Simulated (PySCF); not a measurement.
Compound: C₇H₉FO.
Cartesian coordinates in Å at the GFN2-xTB level; atoms count from 1:
```
atom  x, y, z in Å
C1     3.552    0.356   -0.030
C2     2.153    0.004   -0.067
C3     0.984   -0.264   -0.090
C4    -0.419   -0.628   -0.105
F5    -0.535   -1.956   -0.521
C6    -1.280    0.264   -1.015
C7    -2.538    0.479   -0.167
O8    -2.073    0.517    1.165
C9    -1.097   -0.489    1.283
H10    3.704    1.329   -0.496
H11    3.896    0.397    1.003
H12    4.134   -0.391   -0.568
H13   -0.770    1.210   -1.194
H14   -1.480   -0.228   -1.964
H15   -3.238   -0.359   -0.303
H16   -3.049    1.419   -0.369
H17   -0.399   -0.197    2.069
H18   -1.554   -1.456    1.538
```

Method: PBE0/pcSseg-1 in PySCF (dipole) on a GFN2-xTB geometry, gas phase.

Take the most abundant isotopes and a rigid rotor. The values belong to one conformer with, in the numbering `[CH3:1][C:2]#[C:3][C@:4]1([F:5])[CH2:6][CH2:7][O:8][CH2:9]1`, C3–C4–C6–C7 -138°, C4–C6–C7–O8 34°, C6–C7–O8–C9 -41°, C7–O8–C9–C4 31°.

**Question.** Give the principal moments of inertia and the rotational constants in MHz.

**Answer.** Ia = 162.25, Ib = 537.36, Ic = 574.80 u·Å²; 505379 MHz·u·Å²/I gives A = 3115, B = 940.5, C = 879.2 MHz.

**Question.** Classify the top.

**Answer.** A near-prolate asymmetric top: κ = (2 × 940.5 − 3115 − 879.2)/(3115 − 879.2) = -0.95.

**Question.** Is it planar, by Δ = Ic − Ia − Ib?

**Answer.** Not planar: Δ = Ic − Ia − Ib = -124.82 u·Å². For a rigid frame Δ = −2 Σ m c², so Σ m c² = 62.41 u·Å² lies off the ab plane: 16.74 from hydrogen and 45.67 from heavier atoms. The atom farthest from that plane is 1.85 Å away.

**Question.** List the rotational levels J(Ka,Kc) to J = 5 (MHz).

**Answer.** Above 0(0,0):
J = 1: 1(0,1) 1820, 1(1,1) 3994, 1(1,0) 4055
J = 2: 2(0,2) 5458, 2(1,2) 7572, 2(1,1) 7756, 2(2,1) 14279, 2(2,0) 14280
J = 3: 3(0,3) 10912, 3(1,3) 12939, 3(1,2) 13306, 3(2,2) 19738, 3(2,1) 19744, 3(3,1) 30763, 3(3,0) 30763
J = 4: 4(0,4) 18178, 4(1,4) 20092, 4(1,3) 20705, 4(2,3) 27016, 4(2,2) 27035, 4(3,2) 38044, 4(3,1) 38044, 4(4,1) 53476, 4(4,0) 53476
J = 5: 5(0,5) 27251, 5(1,5) 29032, 5(1,4) 29951, 5(2,4) 36111, 5(2,3) 36156, 5(3,3) 47147, 5(3,2) 47148, 5(4,2) 62578, 5(4,1) 62578, 5(5,1) 82419, 5(5,0) 82419

**Question.** Predict some low-J microwave lines.

**Answer.** The dipole components are |μa| = 1.39 D, |μb| = 0.78 D, |μc| = 1.07 D. Intensities carry the squares of the components, which stand as 1.00 : 0.31 : 0.59 (a : b : c). Some lines, for components of 0.1 D or more:

| type | branch | J(Ka,Kc) | MHz | lower level (cm⁻¹) |
| --- | --- | --- | --- | --- |
| b | R | 2(0,2) ← 1(1,1) | 1464 | 0.133 |
| a | R | 1(0,1) ← 0(0,0) | 1820 | 0.000 |
| c | Q | 3(1,3) ← 3(0,3) | 2027 | 0.364 |
| b | Q | 1(1,0) ← 1(0,1) | 2236 | 0.061 |
| b | Q | 3(1,2) ← 3(0,3) | 2394 | 0.364 |
| b | R | 3(0,3) ← 2(1,2) | 3340 | 0.253 |
| a | R | 2(0,2) ← 1(0,1) | 3638 | 0.061 |
| a | R | 2(1,1) ← 1(1,0) | 3701 | 0.135 |
| b | R | 1(1,1) ← 0(0,0) | 3994 | 0.000 |
| c | R | 1(1,0) ← 0(0,0) | 4055 | 0.000 |
| a | R | 3(1,3) ← 2(1,2) | 5366 | 0.253 |
| a | R | 3(2,1) ← 2(2,0) | 5464 | 0.476 |
| a | R | 3(1,2) ← 2(1,1) | 5550 | 0.259 |
| b | R | 2(1,2) ← 1(0,1) | 5752 | 0.061 |
| c | R | 2(1,1) ← 1(0,1) | 5936 | 0.061 |
| c | Q | 3(2,2) ← 3(1,2) | 6432 | 0.444 |
| b | Q | 3(2,1) ← 3(1,2) | 6438 | 0.444 |
| b | Q | 2(2,0) ← 2(1,1) | 6524 | 0.259 |
| b | Q | 2(2,1) ← 2(1,2) | 6707 | 0.253 |
| b | Q | 3(2,2) ← 3(1,3) | 6799 | 0.432 |
| c | R | 2(2,1) ← 1(1,1) | 10285 | 0.133 |
| c | Q | 3(3,1) ← 3(2,1) | 11019 | 0.659 |
| b | Q | 3(3,1) ← 3(2,2) | 11025 | 0.658 |
| b | R | 3(2,2) ← 2(1,1) | 11982 | 0.259 |
| c | R | 3(2,2) ← 2(1,2) | 12166 | 0.253 |
| b | R | 3(3,1) ← 2(2,0) | 16483 | 0.476 |
| c | R | 3(3,0) ← 2(2,0) | 16483 | 0.476 |
| b | R | 3(3,0) ← 2(2,1) | 16484 | 0.476 |

**Question.** Estimate the classical rotational partition function at 25 K, 200 K and 298.15 K.

**Answer.** Point group C1, symmetry number σ = 1; q = (√π/σ)·√((kT/h)³/(ABC)), k/h = 20836.6 MHz/K: 13100 at 25 K, 297000 at 200 K, 541000 at 298.15 K.

No GFN2-xTB frequencies stand behind this structure, so it isn't proved a minimum. Zero-point vibration and centrifugal distortion are left out. A rigid rotor knows nothing of internal rotation, which can split or shift real lines.

The run took 27 s on x86-64 server, one thread, shared host. This is the PBE0/pcSseg-1 job that gave the dipole, with the shieldings it also computed.
